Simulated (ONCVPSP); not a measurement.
Ranking ONCV potentials for Th (Z = 90)

All share these settings but for the change named:

```
Element                 : Th
Generator               : ONCVPSP 4.0.1
Type                    : optimised norm-conserving Vanderbilt (ONCV)
Functional              : PBEsol
Relativity              : fully relativistic
Frozen core             : [Xe] 4f14 5d10
Valence charge          : 12
Reference configuration : 6s2 6p6 6d2 7s1.5 (charge +0.5)
Partial waves           : 6s+7s: rc 2.75 bohr, ncon 3, nbas 6, qcut 5.4 1/bohr, 3 projectors, debl 3.2 Ha; 6p: rc 2.85 bohr, ncon 3, nbas 6, qcut 5.7 1/bohr, 2 projectors, debl 3.9 Ha; 6d: rc 3.80 bohr, ncon 5, nbas 10, qcut 4.6 1/bohr, 1 projector; f scattering state at 0.28 Ha: rc 3.45 bohr, ncon 4, nbas 7, qcut 3.1 1/bohr, 2 projectors, debl 2.9 Ha
Local potential         : polynomial inside 2.45 bohr (lpopt 2, dvloc0 2 Ha)
Core correction         : Teter function, fcfact 4.25, rcfact 1.1
```

Open shells are filled in proportion to 2j + 1.

In the f channel the program set the typed energies aside and used -0.231, 2.669 Ha (j = l + 1/2; the other j can differ).

Test errors are all-electron minus pseudo excitation energies from the reference, over 6s2 6p6 6d2 7s2; 6s2 6p6 6d2 7s1; 6s2 6p6 6d2 7s0; 6s2 6p6 6d2 7s1 7p1. None of these files shows a bound ghost.

The base gives 21.3 meV.

Of 9 variants that were run, those that failed, showed a ghost or another fault, or gave nearly equal values are left out.

(1) Rank these variants by their largest absolute test error, smallest first.
A. p: qcut 4
B. p: qcut 4.7
C. p: qcut 5.2

Results:

(1) C (6.3 meV), B (32.7 meV), A (50.3 meV).

Time and hardware: 4 timed runs behind this took 10 s of wall time each, on one thread (processor not recorded).
